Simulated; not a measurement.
Results at the PBE0-D4/def2-TZVP geometry: HOMO energy (ωB97M-V/def2-TZVPP) -8.04 eV; size of the dipole moment (B3LYP/def2-TZVPP) 0.00 D; size of the dipole moment (PBE/def2-TZVPP) 0.00 D.

Each molecule was computed in one conformer, which needn't be the lowest.

Which molecule gave them?
A. `C[N](C)[Ga]([N](C)C)[N](C)C`
B. `[CH3][GaH][Cl]`
C. `[SiH3][O][Ga]([Cl])[Cl]`
D. `C[CH2][Ga]([F])[F]`

A. The others give `[SiH3][O][Ga]([Cl])[Cl]`: -11.32, 0.56, 0.53; `C[CH2][Ga]([F])[F]`: -11.13, 3.79, 3.66; `[CH3][GaH][Cl]`: -10.32, 2.51, 2.44.

B3LYP here is the variant with VWN-RPA as its local correlation; programs differ in this.

Wall times of runs on species here: PBE0-D4/def2-TZVP vibrational analysis (3 runs), 74 s to 2.7 min each. They ran on 2 to 4 threads of Arm Neoverse V1 (where recorded). Some shared hosts; development build.
